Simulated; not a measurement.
Species: the cadmium ion Cd4+. Configuration: [Ar] 3d10 4s1.75 4p6 4d8 5d0.25 (fractional occupations, a model configuration). Method: scalar-relativistic Kohn-Sham, PBEsol, spin-unpolarised, spherical densities, point nucleus; computed with a radial shooting solver on a logarithmic mesh with Libxc functionals.

Normalised radial functions P(r) = r R(r), r in bohr:

r,5p
0.001046,0.0004
0.001395,0.0006
0.001875,0.0010
0.002501,0.0017
0.003362,0.0029
0.004485,0.0047
0.006029,0.0080
0.008042,0.0131
0.01081,0.0215
0.01442,0.0342
0.01923,0.0530
0.02586,0.0796
0.03449,0.1117
0.04637,0.1455
0.06185,0.1659
0.08315,0.1519
0.1109,0.0820
0.1491,-0.0498
0.1989,-0.1908
0.2652,-0.2492
0.3566,-0.1314
0.4756,0.1332
0.6395,0.3687
0.8529,0.3341
1.147,-0.0257
1.529,-0.4826
2.056,-0.7463
2.743,-0.6565
3.658,-0.3593
4.918,-0.1090
6.559,-0.0168
8.819,-0.0009

5p (empty): eigenvalue -35.802 eV, 3 radial nodes at r = 0.135, 0.416, 1.13 bohr, <r> = 2.41 bohr, 90 % of the charge inside 3.46 bohr.

Cost: the calculation behind this needed 0.12 s (wall time) on one thread (processor not recorded).
